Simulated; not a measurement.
Reactions of C4H5Cl, SMILES `C#CCCCl`.

Gas-phase electronic energies from the program, PBE0-D4/def2-TZVP geometries. CCSD(T)/CBS is the MP2 limit (def2-TZVPP, def2-QZVPP) plus CCSD(T) − MP2 in def2-TZVPP, frozen cores. This one scheme is used for every species, atoms too. DFT in def2-TZVPP. No spin–orbit coupling; open shells (•) take unrestricted orbitals. Spin–orbit coupling would lower the free atoms: a little for C, Cl. One conformer a species, not always the lowest.

```json
{"reaction": "`C#CCCCl` + `C1=C[SiH2]1` → `ClCC1=C[SiH2]1` + `C#CC`", "HF/CBS(def2) (kcal/mol)": "-2.6", "PBE-D4 (kcal/mol)": "-4.5", "CCSD(T)/CBS(def2) (kcal/mol)": "-2.8"}
{"reaction": "`C#CCCCl` → `CC1(Cl)C=C1`", "HF/CBS(def2) (kcal/mol)": "19.4", "PBE-D4 (kcal/mol)": "8.6", "CCSD(T)/CBS(def2) (kcal/mol)": "14.5"}
{"reaction": "`C#CCCCl` → 4 C• + Cl• + 5 H•", "HF/CBS(def2) (kcal/mol)": "719.2", "PBE-D4 (kcal/mol)": "1006.3", "CCSD(T)/CBS(def2) (kcal/mol)": "975.7"}
{"reaction": "`C#CCCCl` + H₂ → `C#CCC` + HCl", "HF/CBS(def2) (kcal/mol)": "-22.9", "PBE-D4 (kcal/mol)": "-17.8", "CCSD(T)/CBS(def2) (kcal/mol)": "-18.9"}
{"reaction": "`C#CCCCl` + `C#CN` → `C#CCNC#C` + `CCl`", "HF/CBS(def2) (kcal/mol)": "8.7", "PBE-D4 (kcal/mol)": "8.8", "CCSD(T)/CBS(def2) (kcal/mol)": "9.6"}
```

Largest T1 diagnostic: 0.013, for `C1=C[SiH2]1`.

Wall-clock times of runs on species here (2 to 11 atoms): PBE0-D4/def2-TZVPP single point (11 runs), 0.05 to 5.5 s each; PBE0-D4/def2-TZVP vibrational analysis (9 runs), 0.15 s to 2.6 min each. They ran on 2 to 4 threads of various AMD EPYC, Arm Neoverse and Intel Xeon processors (where recorded). Some hosts were shared, and the program was a development build.
